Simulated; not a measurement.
**Molecular dynamics of C2H9FOSi2**

The input (input.yaml):

```yaml
crystal:
  periodic: [false, false, false]
  atoms:
    - { symbol: Si, position_ang: [-0.35259, -0.051748, -0.050405] }
    - { symbol: O, position_ang: [-0.930386, -0.241253, 1.489019] }
    - { symbol: Si, position_ang: [-1.334529, -0.416048, 3.106093] }
    - { symbol: H, position_ang: [-2.492282, -1.348225, 3.215713] }
    - { symbol: H, position_ang: [-0.178405, -0.967536, 3.864629] }
    - { symbol: H, position_ang: [-1.714265, 0.910676, 3.668707] }
    - { symbol: F, position_ang: [1.324664, 0.049681, 0.061229] }
    - { symbol: C, position_ang: [-0.944259, 1.583532, -0.777057] }
    - { symbol: H, position_ang: [-2.025349, 1.594113, -0.858976] }
    - { symbol: H, position_ang: [-0.646225, 2.410354, -0.143356] }
    - { symbol: H, position_ang: [-0.525632, 1.747196, -1.763171] }
    - { symbol: C, position_ang: [-0.73525, -1.578605, -1.086999] }
    - { symbol: H, position_ang: [-1.806256, -1.734785, -1.150193] }
    - { symbol: H, position_ang: [-0.344935, -1.477013, -2.092808] }
    - { symbol: H, position_ang: [-0.291902, -2.461138, -0.641423] }
basis:
  gaussian: { orbitals: "6-31G" }
hamiltonian:
  xc: hf
md:
  timestep: 0.5
  n_steps: 250
  ensemble: nve
  temperature: 700.0
  initial_velocities: maxwell_boltzmann
  seed: 357710
```

Command:

```bash
$ dft run input.yaml --threads 1 --pin off --max-ram 2048MiB --backend cpu --events-out ev --progress --plain --runs-dir out
```

It starts from a relaxed structure.

Output, in part (one step line in 3, the closing report, with atoms numbered from 0):

```
md step     0: t =     0.00 fs  T =   700.0 K  F+E_penalty+E_count = -22670.07878069 eV  E_kin = 1.176266 eV  conserved = -22668.90251470 eV  (34 SCF iters)
md step     3: t =     1.50 fs  T =   561.1 K  F+E_penalty+E_count = -22669.84155101 eV  E_kin = 0.942810 eV  conserved = -22668.89874104 eV  (36 SCF iters)
md step     6: t =     3.00 fs  T =   376.8 K  F+E_penalty+E_count = -22669.52898166 eV  E_kin = 0.633125 eV  conserved = -22668.89585621 eV  (35 SCF iters)
md step     9: t =     4.50 fs  T =   359.8 K  F+E_penalty+E_count = -22669.50253623 eV  E_kin = 0.604575 eV  conserved = -22668.89796149 eV  (36 SCF iters)
md step    12: t =     6.00 fs  T =   374.7 K  F+E_penalty+E_count = -22669.52936801 eV  E_kin = 0.629661 eV  conserved = -22668.89970684 eV  (36 SCF iters)
md step    15: t =     7.50 fs  T =   322.2 K  F+E_penalty+E_count = -22669.43813480 eV  E_kin = 0.541420 eV  conserved = -22668.89671510 eV  (37 SCF iters)
md step    18: t =     9.00 fs  T =   375.5 K  F+E_penalty+E_count = -22669.52954994 eV  E_kin = 0.631037 eV  conserved = -22668.89851308 eV  (58 SCF iters)
md step    21: t =    10.50 fs  T =   427.4 K  F+E_penalty+E_count = -22669.61883464 eV  E_kin = 0.718217 eV  conserved = -22668.90061737 eV  (35 SCF iters)
md step    24: t =    12.00 fs  T =   345.8 K  F+E_penalty+E_count = -22669.47811904 eV  E_kin = 0.581017 eV  conserved = -22668.89710223 eV  (36 SCF iters)
md step    27: t =    13.50 fs  T =   345.7 K  F+E_penalty+E_count = -22669.47778560 eV  E_kin = 0.580964 eV  conserved = -22668.89682200 eV  (35 SCF iters)
md step    30: t =    15.00 fs  T =   453.9 K  F+E_penalty+E_count = -22669.66249488 eV  E_kin = 0.762712 eV  conserved = -22668.89978315 eV  (35 SCF iters)
md step    33: t =    16.50 fs  T =   459.9 K  F+E_penalty+E_count = -22669.67304003 eV  E_kin = 0.772740 eV  conserved = -22668.90030050 eV  (35 SCF iters)
md step    36: t =    18.00 fs  T =   354.1 K  F+E_penalty+E_count = -22669.49091099 eV  E_kin = 0.595000 eV  conserved = -22668.89591058 eV  (36 SCF iters)
md step    39: t =    19.50 fs  T =   412.2 K  F+E_penalty+E_count = -22669.59087412 eV  E_kin = 0.692728 eV  conserved = -22668.89814608 eV  (37 SCF iters)
md step    42: t =    21.00 fs  T =   498.1 K  F+E_penalty+E_count = -22669.73839899 eV  E_kin = 0.836998 eV  conserved = -22668.90140087 eV  (36 SCF iters)
md step    45: t =    22.50 fs  T =   387.4 K  F+E_penalty+E_count = -22669.54923348 eV  E_kin = 0.650993 eV  conserved = -22668.89824031 eV  (35 SCF iters)
md step    48: t =    24.00 fs  T =   270.4 K  F+E_penalty+E_count = -22669.35124033 eV  E_kin = 0.454440 eV  conserved = -22668.89680081 eV  (37 SCF iters)
md step    51: t =    25.50 fs  T =   270.6 K  F+E_penalty+E_count = -22669.35282559 eV  E_kin = 0.454790 eV  conserved = -22668.89803576 eV  (58 SCF iters)
md step    54: t =    27.00 fs  T =   303.4 K  F+E_penalty+E_count = -22669.40923843 eV  E_kin = 0.509895 eV  conserved = -22668.89934311 eV  (35 SCF iters)
md step    57: t =    28.50 fs  T =   307.0 K  F+E_penalty+E_count = -22669.41298896 eV  E_kin = 0.515954 eV  conserved = -22668.89703526 eV  (36 SCF iters)
md step    60: t =    30.00 fs  T =   407.0 K  F+E_penalty+E_count = -22669.58330530 eV  E_kin = 0.683886 eV  conserved = -22668.89941932 eV  (35 SCF iters)
md step    63: t =    31.50 fs  T =   449.2 K  F+E_penalty+E_count = -22669.65581497 eV  E_kin = 0.754832 eV  conserved = -22668.90098340 eV  (36 SCF iters)
md step    66: t =    33.00 fs  T =   323.7 K  F+E_penalty+E_count = -22669.44100982 eV  E_kin = 0.543890 eV  conserved = -22668.89711933 eV  (36 SCF iters)
md step    69: t =    34.50 fs  T =   273.3 K  F+E_penalty+E_count = -22669.35571447 eV  E_kin = 0.459186 eV  conserved = -22668.89652862 eV  (36 SCF iters)
md step    72: t =    36.00 fs  T =   352.7 K  F+E_penalty+E_count = -22669.49183049 eV  E_kin = 0.592714 eV  conserved = -22668.89911673 eV  (36 SCF iters)
md step    75: t =    37.50 fs  T =   373.1 K  F+E_penalty+E_count = -22669.52752474 eV  E_kin = 0.626924 eV  conserved = -22668.90060083 eV  (35 SCF iters)
md step    78: t =    39.00 fs  T =   267.1 K  F+E_penalty+E_count = -22669.34541592 eV  E_kin = 0.448854 eV  conserved = -22668.89656172 eV  (37 SCF iters)
md step    81: t =    40.50 fs  T =   291.7 K  F+E_penalty+E_count = -22669.38803503 eV  E_kin = 0.490225 eV  conserved = -22668.89781029 eV  (36 SCF iters)
md step    84: t =    42.00 fs  T =   382.7 K  F+E_penalty+E_count = -22669.54351962 eV  E_kin = 0.643115 eV  conserved = -22668.90040433 eV  (59 SCF iters)
md step    87: t =    43.50 fs  T =   354.6 K  F+E_penalty+E_count = -22669.49424396 eV  E_kin = 0.595898 eV  conserved = -22668.89834556 eV  (37 SCF iters)
md step    90: t =    45.00 fs  T =   322.0 K  F+E_penalty+E_count = -22669.43839106 eV  E_kin = 0.541030 eV  conserved = -22668.89736057 eV  (35 SCF iters)
md step    93: t =    46.50 fs  T =   360.3 K  F+E_penalty+E_count = -22669.50399505 eV  E_kin = 0.605471 eV  conserved = -22668.89852452 eV  (36 SCF iters)
md step    96: t =    48.00 fs  T =   383.5 K  F+E_penalty+E_count = -22669.54415245 eV  E_kin = 0.644355 eV  conserved = -22668.89979711 eV  (37 SCF iters)
md step    99: t =    49.50 fs  T =   341.6 K  F+E_penalty+E_count = -22669.47071280 eV  E_kin = 0.573952 eV  conserved = -22668.89676116 eV  (36 SCF iters)
md step   102: t =    51.00 fs  T =   410.4 K  F+E_penalty+E_count = -22669.58870090 eV  E_kin = 0.689620 eV  conserved = -22668.89908127 eV  (37 SCF iters)
md step   105: t =    52.50 fs  T =   444.2 K  F+E_penalty+E_count = -22669.64774398 eV  E_kin = 0.746422 eV  conserved = -22668.90132222 eV  (35 SCF iters)
md step   108: t =    54.00 fs  T =   287.5 K  F+E_penalty+E_count = -22669.38080339 eV  E_kin = 0.483139 eV  conserved = -22668.89766454 eV  (37 SCF iters)
md step   111: t =    55.50 fs  T =   183.0 K  F+E_penalty+E_count = -22669.20326942 eV  E_kin = 0.307580 eV  conserved = -22668.89568920 eV  (36 SCF iters)
md step   114: t =    57.00 fs  T =   277.0 K  F+E_penalty+E_count = -22669.36391220 eV  E_kin = 0.465491 eV  conserved = -22668.89842088 eV  (36 SCF iters)
md step   117: t =    58.50 fs  T =   374.7 K  F+E_penalty+E_count = -22669.53081141 eV  E_kin = 0.629722 eV  conserved = -22668.90108903 eV  (59 SCF iters)
md step   120: t =    60.00 fs  T =   318.8 K  F+E_penalty+E_count = -22669.43308592 eV  E_kin = 0.535775 eV  conserved = -22668.89731064 eV  (37 SCF iters)
md step   123: t =    61.50 fs  T =   332.8 K  F+E_penalty+E_count = -22669.45728516 eV  E_kin = 0.559291 eV  conserved = -22668.89799416 eV  (37 SCF iters)
md step   126: t =    63.00 fs  T =   391.6 K  F+E_penalty+E_count = -22669.55794376 eV  E_kin = 0.658011 eV  conserved = -22668.89993268 eV  (36 SCF iters)
md step   129: t =    64.50 fs  T =   359.0 K  F+E_penalty+E_count = -22669.50116465 eV  E_kin = 0.603267 eV  conserved = -22668.89789792 eV  (37 SCF iters)
md step   132: t =    66.00 fs  T =   351.9 K  F+E_penalty+E_count = -22669.48856771 eV  E_kin = 0.591274 eV  conserved = -22668.89729417 eV  (35 SCF iters)
md step   135: t =    67.50 fs  T =   412.6 K  F+E_penalty+E_count = -22669.59248881 eV  E_kin = 0.693258 eV  conserved = -22668.89923081 eV  (35 SCF iters)
md step   138: t =    69.00 fs  T =   406.4 K  F+E_penalty+E_count = -22669.58298035 eV  E_kin = 0.682851 eV  conserved = -22668.90012943 eV  (35 SCF iters)
md step   141: t =    70.50 fs  T =   307.6 K  F+E_penalty+E_count = -22669.41330869 eV  E_kin = 0.516839 eV  conserved = -22668.89647013 eV  (37 SCF iters)
md step   144: t =    72.00 fs  T =   337.7 K  F+E_penalty+E_count = -22669.46610375 eV  E_kin = 0.567487 eV  conserved = -22668.89861720 eV  (37 SCF iters)
md step   147: t =    73.50 fs  T =   368.3 K  F+E_penalty+E_count = -22669.51976572 eV  E_kin = 0.618834 eV  conserved = -22668.90093222 eV  (35 SCF iters)
md step   150: t =    75.00 fs  T =   236.5 K  F+E_penalty+E_count = -22669.29494655 eV  E_kin = 0.397345 eV  conserved = -22668.89760190 eV  (59 SCF iters)
md step   153: t =    76.50 fs  T =   155.4 K  F+E_penalty+E_count = -22669.15691733 eV  E_kin = 0.261131 eV  conserved = -22668.89578596 eV  (36 SCF iters)
md step   156: t =    78.00 fs  T =   258.0 K  F+E_penalty+E_count = -22669.33173723 eV  E_kin = 0.433578 eV  conserved = -22668.89815917 eV  (36 SCF iters)
md step   159: t =    79.50 fs  T =   377.2 K  F+E_penalty+E_count = -22669.53421710 eV  E_kin = 0.633873 eV  conserved = -22668.90034412 eV  (35 SCF iters)
md step   162: t =    81.00 fs  T =   378.3 K  F+E_penalty+E_count = -22669.53344246 eV  E_kin = 0.635669 eV  conserved = -22668.89777333 eV  (35 SCF iters)
md step   165: t =    82.50 fs  T =   403.1 K  F+E_penalty+E_count = -22669.57643069 eV  E_kin = 0.677327 eV  conserved = -22668.89910340 eV  (36 SCF iters)
md step   168: t =    84.00 fs  T =   388.3 K  F+E_penalty+E_count = -22669.55219231 eV  E_kin = 0.652484 eV  conserved = -22668.89970793 eV  (37 SCF iters)
md step   171: t =    85.50 fs  T =   294.9 K  F+E_penalty+E_count = -22669.39236835 eV  E_kin = 0.495492 eV  conserved = -22668.89687649 eV  (36 SCF iters)
md step   174: t =    87.00 fs  T =   299.3 K  F+E_penalty+E_count = -22669.40010306 eV  E_kin = 0.502860 eV  conserved = -22668.89724338 eV  (36 SCF iters)
md step   177: t =    88.50 fs  T =   382.6 K  F+E_penalty+E_count = -22669.54271170 eV  E_kin = 0.642962 eV  conserved = -22668.89974926 eV  (36 SCF iters)
md step   180: t =    90.00 fs  T =   367.4 K  F+E_penalty+E_count = -22669.51728964 eV  E_kin = 0.617319 eV  conserved = -22668.89997109 eV  (35 SCF iters)
md step   183: t =    91.50 fs  T =   264.8 K  F+E_penalty+E_count = -22669.34123373 eV  E_kin = 0.444962 eV  conserved = -22668.89627204 eV  (58 SCF iters)
md step   186: t =    93.00 fs  T =   300.6 K  F+E_penalty+E_count = -22669.40356028 eV  E_kin = 0.505073 eV  conserved = -22668.89848719 eV  (37 SCF iters)
md step   189: t =    94.50 fs  T =   349.7 K  F+E_penalty+E_count = -22669.48770827 eV  E_kin = 0.587603 eV  conserved = -22668.90010533 eV  (36 SCF iters)
md step   192: t =    96.00 fs  T =   282.9 K  F+E_penalty+E_count = -22669.37331111 eV  E_kin = 0.475407 eV  conserved = -22668.89790415 eV  (36 SCF iters)
md step   195: t =    97.50 fs  T =   238.1 K  F+E_penalty+E_count = -22669.29717702 eV  E_kin = 0.400116 eV  conserved = -22668.89706139 eV  (37 SCF iters)
md step   198: t =    99.00 fs  T =   287.7 K  F+E_penalty+E_count = -22669.38166775 eV  E_kin = 0.483402 eV  conserved = -22668.89826525 eV  (37 SCF iters)
md step   201: t =   100.50 fs  T =   349.8 K  F+E_penalty+E_count = -22669.48720141 eV  E_kin = 0.587828 eV  conserved = -22668.89937320 eV  (37 SCF iters)
md step   204: t =   102.00 fs  T =   365.6 K  F+E_penalty+E_count = -22669.51243695 eV  E_kin = 0.614397 eV  conserved = -22668.89804028 eV  (37 SCF iters)
md step   207: t =   103.50 fs  T =   390.1 K  F+E_penalty+E_count = -22669.55575852 eV  E_kin = 0.655588 eV  conserved = -22668.90017005 eV  (35 SCF iters)
md step   210: t =   105.00 fs  T =   301.1 K  F+E_penalty+E_count = -22669.40533715 eV  E_kin = 0.505881 eV  conserved = -22668.89945590 eV  (37 SCF iters)
md step   213: t =   106.50 fs  T =   140.1 K  F+E_penalty+E_count = -22669.13156294 eV  E_kin = 0.235443 eV  conserved = -22668.89611953 eV  (36 SCF iters)
md step   216: t =   108.00 fs  T =   135.7 K  F+E_penalty+E_count = -22669.12418385 eV  E_kin = 0.227963 eV  conserved = -22668.89622044 eV  (37 SCF iters)
md step   219: t =   109.50 fs  T =   284.4 K  F+E_penalty+E_count = -22669.37710099 eV  E_kin = 0.477945 eV  conserved = -22668.89915616 eV  (37 SCF iters)
md step   222: t =   111.00 fs  T =   375.0 K  F+E_penalty+E_count = -22669.53023507 eV  E_kin = 0.630145 eV  conserved = -22668.90008960 eV  (36 SCF iters)
md step   225: t =   112.50 fs  T =   356.1 K  F+E_penalty+E_count = -22669.49600745 eV  E_kin = 0.598453 eV  conserved = -22668.89755407 eV  (37 SCF iters)
md step   228: t =   114.00 fs  T =   372.8 K  F+E_penalty+E_count = -22669.52581919 eV  E_kin = 0.626526 eV  conserved = -22668.89929295 eV  (36 SCF iters)
md step   231: t =   115.50 fs  T =   346.8 K  F+E_penalty+E_count = -22669.48166311 eV  E_kin = 0.582694 eV  conserved = -22668.89896901 eV  (37 SCF iters)
md step   234: t =   117.00 fs  T =   280.5 K  F+E_penalty+E_count = -22669.36894677 eV  E_kin = 0.471355 eV  conserved = -22668.89759172 eV  (36 SCF iters)
md step   237: t =   118.50 fs  T =   268.1 K  F+E_penalty+E_count = -22669.34839174 eV  E_kin = 0.450533 eV  conserved = -22668.89785898 eV  (37 SCF iters)
md step   240: t =   120.00 fs  T =   288.0 K  F+E_penalty+E_count = -22669.38325939 eV  E_kin = 0.483991 eV  conserved = -22668.89926833 eV  (36 SCF iters)
md step   243: t =   121.50 fs  T =   250.2 K  F+E_penalty+E_count = -22669.31880736 eV  E_kin = 0.420417 eV  conserved = -22668.89839050 eV  (37 SCF iters)
md step   246: t =   123.00 fs  T =   238.9 K  F+E_penalty+E_count = -22669.29780944 eV  E_kin = 0.401470 eV  conserved = -22668.89633920 eV  (37 SCF iters)
md step   249: t =   124.50 fs  T =   354.6 K  F+E_penalty+E_count = -22669.49609735 eV  E_kin = 0.595797 eV  conserved = -22668.90029988 eV  (36 SCF iters)
md step   250: t =   125.00 fs  T =   377.6 K  F+E_penalty+E_count = -22669.53535467 eV  E_kin = 0.634441 eV  conserved = -22668.90091339 eV  (59 SCF iters)
Total energy: -22669.53535467 eV, -833.0900583211 hartree
Atom 0 at    -0.417474    -0.023774    -0.073386 Å, force    -1.085496     0.069321    -0.266363 eV/Å
Atom 1 at    -1.155458    -0.023650     1.439584 Å, force    -0.479672    -0.444741    -1.869746 eV/Å
Atom 2 at    -1.130702    -0.475029     3.028879 Å, force     0.700795     0.204709     1.674666 eV/Å
Atom 3 at    -2.333948    -1.361820     3.437904 Å, force     0.894610     0.582700    -0.330950 eV/Å
Atom 4 at     0.251221    -1.043224     3.296351 Å, force    -0.653996    -0.573632    -0.043299 eV/Å
Atom 5 at    -0.990265     0.790297     3.829318 Å, force    -0.685632    -0.166209     0.066708 eV/Å
Atom 6 at     1.157104    -0.031183     0.452288 Å, force     1.039490     0.108092    -0.303328 eV/Å
Atom 7 at    -0.944076     1.572975    -0.969942 Å, force     0.084482    -0.979364     0.930003 eV/Å
Atom 8 at    -1.960880     1.398509    -1.299181 Å, force    -0.109474     0.313834     0.009088 eV/Å
Atom 9 at    -0.910629     2.342177    -0.209913 Å, force    -0.134975     0.340949    -0.357807 eV/Å
Atom 10 at    -0.338978     1.811043    -1.818853 Å, force     0.299437     0.234534    -0.262126 eV/Å
Atom 11 at    -0.638295    -1.613036    -1.140162 Å, force    -0.819555     0.059480     1.120547 eV/Å
Atom 12 at    -1.659649    -1.737072    -1.542722 Å, force     0.586658     0.131142     0.531849 eV/Å
Atom 13 at     0.018560    -1.602978    -1.985976 Å, force     0.499421    -0.045556    -0.192926 eV/Å
Atom 14 at    -0.398936    -2.453037    -0.470230 Å, force    -0.136093     0.164741    -0.706317 eV/Å
Dipole moment:    -0.449049    -0.169984    -0.315719 e Å
```

The run went to its last step. The conserved energy stayed within 0.48 meV per atom of its start (net change 0.11 meV per atom), so the integration is sound. Over the second half the temperature averaged 0.45 of the 700 K drawn at the start: a run that starts near a minimum puts about half its kinetic energy into the potential. A run of 0.12 ps of so small a system gives no equilibrium averages. Limits of this set-up: no polarisation functions.

The same pairs are bonded in the first frame and the last. Pairs count as bonded within 1.25 times the sum of covalent radii (0.12 Å more for H–H).

Last frame:

```xyz
15
Properties=species:S:1:pos:R:3
Si -0.417 -0.024 -0.073
O -1.155 -0.024 1.440
Si -1.131 -0.475 3.029
H -2.334 -1.362 3.438
H 0.251 -1.043 3.296
H -0.990 0.790 3.829
F 1.157 -0.031 0.452
C -0.944 1.573 -0.970
H -1.961 1.399 -1.299
H -0.911 2.342 -0.210
H -0.339 1.811 -1.819
C -0.638 -1.613 -1.140
H -1.660 -1.737 -1.543
H 0.019 -1.603 -1.986
H -0.399 -2.453 -0.470
```

Run time: 9.3 min on 1 thread of Arm Neoverse V2, with other jobs on the host, peak memory 0.18 GiB.
